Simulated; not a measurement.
`F[SiH2]C[SiH2]Cl` + CH₃NH₂ → `CN[SiH2]F` + `C[SiH2]Cl` at 298.15 K and 1 bar (ligand exchange at the Si–C bond).

Isolated molecules relaxed with PBE0-D4/def2-TZVP; ΔE leaves out vibrations. CCSD(T)/CBS is the MP2 limit (def2-TZVPP, def2-QZVPP) plus CCSD(T) − MP2 in def2-TZVPP, frozen cores. One conformer a species, not always the lowest.

```tsv
species	CCSD(T)/CBS energy (Eh)	H − E (kJ/mol)	S (J/(mol·K))
`F[SiH2]C[SiH2]Cl`	-1179.52116	196.8	380.9
CH₃NH₂	-95.75281	180.0	240.4
`CN[SiH2]F`	-485.32263	214.9	317.2
`C[SiH2]Cl`	-789.97638	160.6	298.1
```

H − E and S are ideal-gas, rigid-rotor, harmonic terms from PBE0-D4/def2-TZVP, for one conformer and one mirror image of each species. 1 Eh = 2625.50 kJ/mol, R = 8.31446 J/(mol·K).

Question: By hand: ΔE, ΔH, ΔS and ΔG.

Answer: ΔE = (-485.32263) + (-789.97638) − (-1179.52116) − (-95.75281) = -0.02504 Eh = -65.7 kJ/mol. Δ(H − E) = 214.9 + 160.6 − 196.8 − 180.0 = -1.3, so ΔH = -67.0 kJ/mol. ΔS = 317.2 + 298.1 − 380.9 − 240.4 = -6.0 J/(mol·K). ΔG = -67.0 − 298.15 × (-6.0)/1000 = -65.2 kJ/mol.

Question: By hand: the equilibrium constant, and the temperature at which ΔG would vanish if ΔH and ΔS stayed fixed.

Answer: log₁₀ K = −ΔG/(RT ln 10) = 11.4. ΔG = 0 at ΔH/ΔS = 11167 K, far beyond where these terms or the molecules hold.

The number of gas molecules stays the same, so ΔS is small and ΔH decides. A doubt of 5 kJ/mol in ΔE shifts log₁₀ K by 0.9 here. Other conformers and mirror images would add mixing entropy, several J/(mol·K) or more a flexible species. Modes under 60 cm⁻¹, often nearly free rotors, make the harmonic entropy too high. These are equilibria of isolated gas molecules and say nothing of rates. Largest T1 diagnostic: 0.011 (customary marks: 0.02 for closed shells, 0.045 for open ones).

Wall-clock times of runs on species here (7 to 11 atoms): PBE0-D4/def2-TZVPP single point (4 runs), 1.1 to 3.2 s each on 2 to 4 threads; PBE0-D4/def2-TZVP relaxation (4 runs), 4.4 to 42 s each on 2 to 4 threads; CCSD(T)/def2-TZVPP single point (4 runs), 7 s to 2.6 min each on 2 to 4 threads, plus one NVIDIA H100 GPU for one of the runs; PBE0-D4/def2-TZVP vibrational analysis (4 runs), 25 s to 3.2 min each on 2 to 4 threads. They ran on AMD EPYC 7R13 or Arm Neoverse V2 (where recorded). Some hosts and some GPUs were shared with other jobs. The program was a development build.
